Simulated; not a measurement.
The numbers below are computed, except where a source is named.
Q: Ionisation of the rutherfordium ion Rf+, [Rn] 5f14 6d1 7s2, to [Rn] 5f14 7s2 as the strength of local exchange is varied. Level of theory: scalar-relativistic Kohn-Sham, Slater X-alpha exchange (alpha = 2/3 is LDA exchange), no correlation, spin-polarised, spherical densities, point nucleus; open shells are filled with parallel spins first (spin-orbit coupling, left out, can overturn this in heavy ions) (a radial shooting solver on a logarithmic mesh with Libxc functionals).

alpha  E(Rf+) (hartree)  exchange (hartree)  IE (eV)  -e of the level emptied (eV)  <r> of it (bohr)
0.66        -38489.0765           -557.8760   12.845                    8.722 (6d)             2.480
0.773       -38585.7580           -655.1150   14.200                    9.965 (6d)             2.383
0.801       -38609.7539           -679.2872   14.546                   10.285 (6d)             2.361
0.806       -38614.0405           -683.6069   14.609                   10.343 (6d)             2.357
0.853       -38654.3592           -724.2601   15.200                   10.892 (6d)             2.322
0.96        -38746.3130           -817.1340   16.588                   12.190 (6d)             2.247
?           -38495.0582           -563.8851   12.927                    8.797 (6d)             2.474

Which alpha was used in the last row?

A: alpha = 0.667. NIST Atomic Spectra Database: 14.35 +/- 0.04 eV (theoretical). The Delta-SCF value meets it near alpha = 0.79. Open shells are spherical and high-spin; term and fine-structure splittings are not resolved. Spin-orbit splitting is averaged out at the scalar-relativistic level.

Time and hardware: 14 timed runs behind this took 0.49 to 0.52 s of wall time each (median 0.49 s), on one thread (processor not recorded).
